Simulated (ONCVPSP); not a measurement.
# Pseudopotential generation for neptunium: ONCV, PBE, scalar-relativistic.

Input for ONCVPSP 4.0.1:

```
# ATOM AND REFERENCE CONFIGURATION
# atsym  z   nc   nv     iexc    psfile
  Np 93.00   13    5        4      upf
#
#   n    l    f
    1    0    2.00
    2    0    2.00
    2    1    6.00
    3    0    2.00
    3    1    6.00
    3    2   10.00
    4    0    2.00
    4    1    6.00
    4    2   10.00
    4    3   14.00
    5    0    2.00
    5    1    6.00
    5    2   10.00
    5    3    4.00
    6    0    2.00
    6    1    6.00
    6    2    1.00
    7    0    0.50
#
# PSEUDOPOTENTIAL AND OPTIMIZATION
# lmax
    3
#
#   l,   rc,      ep,       ncon, nbas, qcut
    0    2.45    0.00    5    8    4.50
    1    1.80    0.00    3    7    4.00
    2    2.95    0.00    4    7    2.70
    3    1.55    0.00    3    7   11.60
#
# LOCAL POTENTIAL
# lloc, lpopt,  rc(5),   dvloc0
    4    5    1.25    6.00
#
# VANDERBILT-KLEINMAN-BYLANDER PROJECTORs
# l, nproj, debl
    0    2    2.00
    1    2    0.70
    2    2    2.20
    3    2    2.00
#
# MODEL CORE CHARGE
# icmod, fcfact, rcfact
    0    0.00    0.00
#
# LOG DERIVATIVE ANALYSIS
# epsh1, epsh2, depsh
   -4.00    5.00    0.02
#
# OUTPUT GRID
# rlmax, drl
    6.00    0.01
#
# TEST CONFIGURATIONS
# ncnf
    4
# nvcnf
#   n    l    f
    5
    5    3    4.00
    6    0    2.00
    6    1    6.00
    6    2    1.00
    7    0    2.00
#
    5
    5    3    4.00
    6    0    2.00
    6    1    6.00
    6    2    1.00
    7    0    1.00
#
    5
    5    3    4.00
    6    0    2.00
    6    1    6.00
    6    2    1.00
    7    0    0.00
#
    6
    5    3    4.00
    6    0    2.00
    6    1    6.00
    6    2    1.00
    7    0    0.00
    7    1    2.00
#
```

Command:

```bash
oncvpsp.x < Np.dat > Np.out
```

The program printed (shortened: citation, most of the input echo, consistency checks and plot data are left out):

```
ONCVPSP  (Optimized Norm-Conservinng Vanderbilt PSeudopotential)
scalar-relativistic version 4.0.1

#   n    l    f        energy (Ha)
    1    0    2.00    -4.3819863E+03
    2    0    2.00    -8.2302615E+02
    2    1    6.00    -6.8064994E+02
    3    0    2.00    -2.0883846E+02
    3    1    6.00    -1.6944738E+02
    3    2   10.00    -1.3598911E+02
    4    0    2.00    -5.3866038E+01
    4    1    6.00    -4.1012958E+01
    4    2   10.00    -2.8319060E+01
    4    3   14.00    -1.4935911E+01
    5    0    2.00    -1.2333408E+01
    5    1    6.00    -8.3411161E+00
    5    2   10.00    -4.1992894E+00
    5    3    4.00    -5.0922664E-01
    6    0    2.00    -2.1902650E+00
    6    1    6.00    -1.2352039E+00
    6    2    1.00    -4.0482923E-01
    7    0    0.50    -4.4969784E-01

Reference configufation results
  iterations    23
  all-electron total energy (Ha)   -2.87668752D+04

Begin loop to  construct optimized pseudo wave functions
and semi-local pseudopoentials for all angular momenta

Calculating optimized projector #   1

 for l=   0

    Fraction of norm inside rc  0.973898
    Optimizing pswf for qcut=   4.51 a_B^-1,  ecut=  10.15 Ha
    Residual kinetic energy error=  3.80D-04 Ha

    Energy error per electron        Cutoff
         Ha          eV             Ha
         0.01000     0.27211        6.73
         0.00100     0.02721        9.20
         0.00010     0.00272       22.48
         0.00001     0.00027       28.69

Calculating optimized projector #   2

 for l=   0

    Fraction of norm inside rc  0.135323
    Optimizing pswf for qcut=   4.51 a_B^-1,  ecut=  10.15 Ha
    Residual kinetic energy error=  3.46D-04 Ha

    Energy error per electron        Cutoff
         Ha          eV             Ha
         0.01000     0.27211        6.07
         0.00100     0.02721        9.00
         0.00010     0.00272       16.10
         0.00001     0.00027       31.27

WARNING wellstate: negative energy specified for n= 7 l=  1
WARNING scattering state with energy  0.25000000
WARNING will be used for the first projector

   Wellstate for l =  1  n =  8
     eigenvalue =   0.2500
     asymptotic potential =   0.7500
     half-point radius =  6.7026

Calculating optimized projector #   1

 for l=   1

    Fraction of norm inside rc  0.560893
    Optimizing pswf for qcut=   3.99 a_B^-1,  ecut=   7.97 Ha
    Residual kinetic energy error=  6.56D-03 Ha

    Energy error per electron        Cutoff
         Ha          eV             Ha
         0.01000     0.27211        6.62
         0.00100     0.02721       41.23
         0.00010     0.00272       68.57

Calculating optimized projector #   2

 for l=   1

    Fraction of norm inside rc  0.052329
    Optimizing pswf for qcut=   3.99 a_B^-1,  ecut=   7.97 Ha
    Residual kinetic energy error=  2.34D-03 Ha

    Energy error per electron        Cutoff
         Ha          eV             Ha
         0.01000     0.27211        3.66
         0.00100     0.02721        9.75
         0.00010     0.00272       31.14
         0.00001     0.00027       73.53

   Wellstate for l =  2  n =  9
     eigenvalue =   1.7952
     asymptotic potential =   2.2952
     half-point radius =  5.5876

Calculating optimized projector #   1

 for l=   2

    Fraction of norm inside rc  0.622525
    Optimizing pswf for qcut=   2.70 a_B^-1,  ecut=   3.64 Ha
    Residual kinetic energy error=  8.45D-03 Ha

    Energy error per electron        Cutoff
         Ha          eV             Ha
         0.01000     0.27211        3.54
         0.00100     0.02721        8.44
         0.00010     0.00272       17.71
         0.00001     0.00027       20.52

Calculating optimized projector #   2

 for l=   2

    Fraction of norm inside rc  0.157704
    Optimizing pswf for qcut=   2.70 a_B^-1,  ecut=   3.64 Ha
    Residual kinetic energy error=  1.37D-01 Ha

    Energy error per electron        Cutoff
         Ha          eV             Ha
         0.01000     0.27211        4.91
         0.00100     0.02721        6.83
         0.00010     0.00272       13.64
         0.00001     0.00027       19.50

   Wellstate for l =  3  n =  7
     eigenvalue =   1.4908
     asymptotic potential =   1.9908
     half-point radius =  3.9686

Calculating optimized projector #   1

 for l=   3

    Fraction of norm inside rc  0.683058
    Optimizing pswf for qcut=  11.59 a_B^-1,  ecut=  67.17 Ha
    Residual kinetic energy error=  1.31D-07 Ha

    Energy error per electron        Cutoff
         Ha          eV             Ha
         0.01000     0.27211       39.35
         0.00100     0.02721       47.44
         0.00010     0.00272       53.95
         0.00001     0.00027       59.01

Calculating optimized projector #   2

 for l=   3

    Fraction of norm inside rc  0.063044
    Optimizing pswf for qcut=  11.59 a_B^-1,  ecut=  67.17 Ha
    Residual kinetic energy error=  1.48D-07 Ha

    Energy error per electron        Cutoff
         Ha          eV             Ha
         0.01000     0.27211       35.92
         0.00100     0.02721       45.59
         0.00010     0.00272       53.02
         0.00001     0.00027       58.83

Construct Vanderbilt / Kleinmman-Bylander projectors

B matrix Hermiticity error, ll=   0
   1   2    2.0255E-04

  Orthonormal projector coefficients  9.2116E+00  1.4647E+00

B matrix Hermiticity error, ll=   1
   1   2   -1.2546E-04

  Orthonormal projector coefficients  7.8682E+00  1.9304E+00

B matrix Hermiticity error, ll=   2
   1   2    1.0724E-04

  Orthonormal projector coefficients  5.6456E+00  1.2743E+00

B matrix Hermiticity error, ll=   3
   1   2   -2.8896E-04

  Orthonormal projector coefficients -7.0176E+00 -1.8511E+00

Pseudoatom total energy  -60.116472

Diagnostic tests using Vanderbilt-Kleinman-Bylander pseudopotentials
  1 or more projectors used as specified by nproj input data

   l    rcore       rmatch      e in        delta e   norm test  slope test

   0   2.4631284   2.5379143  -2.1902650  -0.0000002   1.0001126   1.0001021
   0   2.4631284   2.5379143  -0.4496978   0.0000016   1.0000202   1.0000130

   1   1.8046461   1.8594391  -1.2352039   0.0001513   1.0001125   1.0005006
   1   1.8046461   1.8594391   0.2500000   0.0001300   1.0004246   1.0004246

   2   2.9649983   3.0550221  -0.4048292  -0.0000002   1.0000247   1.0000293
   2   2.9649983   3.0550221   1.7951708   0.0000232   1.0001570   1.0001570

   3   1.5539696   1.6011515  -0.5092266   0.0000050   1.0001711   1.0001512
   3   1.5539696   1.6011515   1.4907734   0.0000113   1.0004737   1.0004737

 Testing for bound ghosts
   n   l    E NL Schr. Eq   E Basis Diag.   E Cutoff

   1   0       -2.190265       -2.190221     43.74
       0                       -1.137746     43.74  WARNING - GHOST(-)
   2   0       -0.449696       -0.444550     43.74

   2   1       -1.235053       -1.234876     68.10

   3   2       -0.404829       -0.404606     29.35

   4   3       -0.509222       -0.506658    122.60

 Testing for highly-localized positive-energy ghosts
       l    <radius>/rc     E Basis Diag.   E Cutoff

       1        0.521220        3.404670     68.10  WARNING - GHOST(+)

Test configuration 0

   n   l     f        eae           eps        diff
   1   0  2.0000-4381.98631313
   2   0  2.0000 -823.02615378
   2   1  6.0000 -680.64994175
   3   0  2.0000 -208.83846204
   3   1  6.0000 -169.44738021
   3   2 10.0000 -135.98910860
   4   0  2.0000  -53.86603807
   4   1  6.0000  -41.01295843
   4   2 10.0000  -28.31905987
   4   3 14.0000  -14.93591116
   5   0  2.0000  -12.33340823
   5   1  6.0000   -8.34111613
   5   2 10.0000   -4.19928942
   5   3  4.0000   -0.50922664   -0.50922166    4.98D-06
   6   0  2.0000   -2.19026505   -2.19026521   -1.64D-07
   6   1  6.0000   -1.23520387   -1.23505255    1.51D-04
   6   2  1.0000   -0.40482923   -0.40482941   -1.85D-07
   7   0  0.5000   -0.44969784   -0.44969627    1.57D-06

    Total energies and differences
      AE_ref= -2.87668752D+04  AE_tst= -2.87668752D+04  dif=  0.00D+00
      PS_ref= -6.01164721D+01  PS_tst= -6.01164721D+01  dif= -9.24D-14
      PSP excitation error=  9.24D-14

Test configuration 1

   n   l     f        eae           eps        diff
   1   0  2.0000-4381.63090390
   2   0  2.0000 -822.67236553
   2   1  6.0000 -680.29612581
   3   0  2.0000 -208.48534622
   3   1  6.0000 -169.09426325
   3   2 10.0000 -135.63601711
   4   0  2.0000  -53.51278466
   4   1  6.0000  -40.65970604
   4   2 10.0000  -27.96584049
   4   3 14.0000  -14.58276134
   5   0  2.0000  -11.98030873
   5   1  6.0000   -7.98796134
   5   2 10.0000   -3.84608723
   5   3  4.0000   -0.15698419   -0.15605326    9.31D-04
   6   0  2.0000   -1.83585275   -1.83537078    4.82D-04
   6   1  6.0000   -0.88170864   -0.88162329    8.53D-05
   6   2  1.0000   -0.08316940   -0.08331683   -1.47D-04
   7   0  2.0000   -0.15818048   -0.15816386    1.66D-05

    Total energies and differences
      AE_ref= -2.87668752D+04  AE_tst= -2.87673246D+04  dif= -4.49D-01
      PS_ref= -6.01164721D+01  PS_tst= -6.05661179D+01  dif= -4.50D-01
      PSP excitation error=  2.40D-04

Test configuration 2

   n   l     f        eae           eps        diff
   1   0  2.0000-4381.85835401
   2   0  2.0000 -822.89883156
   2   1  6.0000 -680.52260873
   3   0  2.0000 -208.71143963
   3   1  6.0000 -169.32035813
   3   2 10.0000 -135.86209176
   4   0  2.0000  -53.73897273
   4   1  6.0000  -40.88589507
   4   2 10.0000  -28.19201030
   4   3 14.0000  -14.80889190
   5   0  2.0000  -12.20643579
   5   1  6.0000   -8.21412861
   5   2 10.0000   -4.07228934
   5   3  4.0000   -0.38282023   -0.38246140    3.59D-04
   6   0  2.0000   -2.06291739   -2.06274352    1.74D-04
   6   1  6.0000   -1.10859206   -1.10847072    1.21D-04
   6   2  1.0000   -0.29015956   -0.29023306   -7.35D-05
   7   0  1.0000   -0.34711395   -0.34710914    4.82D-06

    Total energies and differences
      AE_ref= -2.87668752D+04  AE_tst= -2.87670741D+04  dif= -1.99D-01
      PS_ref= -6.01164721D+01  PS_tst= -6.03154608D+01  dif= -1.99D-01
      PSP excitation error=  1.03D-04

Test configuration 3

   n   l     f        eae           eps        diff
   1   0  2.0000-4382.12256016
   2   0  2.0000 -823.16167157
   2   1  6.0000 -680.78547106
   3   0  2.0000 -208.97361063
   3   1  6.0000 -169.58252759
   3   2 10.0000 -136.12425384
   4   0  2.0000  -54.00122133
   4   1  6.0000  -41.14813707
   4   2 10.0000  -28.45422147
   4   3 14.0000  -15.07103630
   5   0  2.0000  -12.46844415
   5   1  6.0000   -8.47615706
   5   2 10.0000   -4.33432583
   5   3  4.0000   -0.64332015   -0.64372833   -4.08D-04
   6   0  2.0000   -2.32545404   -2.32565695   -2.03D-04
   6   1  6.0000   -1.36909392   -1.36890952    1.84D-04
   6   2  1.0000   -0.52595342   -0.52584869    1.05D-04

    Total energies and differences
      AE_ref= -2.87668752D+04  AE_tst= -2.87666238D+04  dif=  2.51D-01
      PS_ref= -6.01164721D+01  PS_tst= -5.98649289D+01  dif=  2.52D-01
      PSP excitation error= -9.29D-05

Test configuration 4

   n   l     f        eae           eps        diff
   1   0  2.0000-4381.73277286
   2   0  2.0000 -822.77320184
   2   1  6.0000 -680.39693192
   3   0  2.0000 -208.58582758
   3   1  6.0000 -169.19474078
   3   2 10.0000 -135.73648331
   4   0  2.0000  -53.61350649
   4   1  6.0000  -40.76043197
   4   2 10.0000  -28.06654700
   4   3 14.0000  -14.68341518
   5   0  2.0000  -12.08108674
   5   1  6.0000   -8.08878574
   5   2 10.0000   -3.94700023
   5   3  4.0000   -0.25725090   -0.25728848   -3.76D-05
   6   0  2.0000   -1.93867142   -1.93850887    1.63D-04
   6   1  6.0000   -0.98308741   -0.98281896    2.68D-04
   6   2  1.0000   -0.15950852   -0.15947762    3.09D-05
   7   1  2.0000   -0.08612777   -0.08612677    1.00D-06

    Total energies and differences
      AE_ref= -2.87668752D+04  AE_tst= -2.87670763D+04  dif= -2.01D-01
      PS_ref= -6.01164721D+01  PS_tst= -6.03177345D+01  dif= -2.01D-01
      PSP excitation error=  1.45D-04
```

Note: ghosts flagged at negative energy: s at -31.0 eV; GHOST(+) flagged for p at 92.6 eV. A true bound ghost makes a file unfit for plane-wave use.

The run took about 5.1 s on one core of a shared server CPU.
